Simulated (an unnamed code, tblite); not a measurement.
Cost and result up the ladder for Si₄C₃ (7 atoms). Total charge 0; singlet. Geometry: r2SCAN-D4/def2-SVP.

```xyz
7

Si    2.124   -0.680    1.436
Si    0.252    0.517    1.555
Si    1.014   -0.853   -0.538
Si   -0.237   -0.941   -2.513
C    -1.339    1.307    1.128
C    -0.693   -0.035   -1.062
C    -1.121    0.684   -0.005
```

The unnamed code on 4 threads of Arm Neoverse V1 on a shared host; xTB runs through tblite. Times are rough, summed over both states, and most runs start from the orbitals of an earlier one. ωB97M-V/def2-TZVP serves as the yardstick here, not as an exact answer. The other state is a doublet.

The xTB rows come from tblite. HOMO above LUMO, or a gap near zero within one spin, warns that the state may not be the lowest or that an electron is smeared out. The structure comes from a short search, and lower isomers may exist.

Raw xTB energies of ions are shifted by several eV.

| level | functions | wall time | vertical IE (eV) | difference from ωB97M-V/def2-TZVP (eV) | remarks |
| --- | --- | --- | --- | --- | --- |
| GFN1-xTB | 48 | – | 11.15 | 3.01 | – |
| GFN2-xTB | 48 | – | 9.57 | 1.42 | – |
| PBE-D4/def2-TZVP | 241 | 14 s | 8.19 | 0.04 | gap within one spin near zero (+1 doublet) |
| PBE0-D4/def2-TZVP (with forces) | 241 | 36 s | 8.26 | 0.12 | – |
| ωB97M-V/def2-TZVP | 241 | 1.9 min | 8.15 | 0.00 | – |
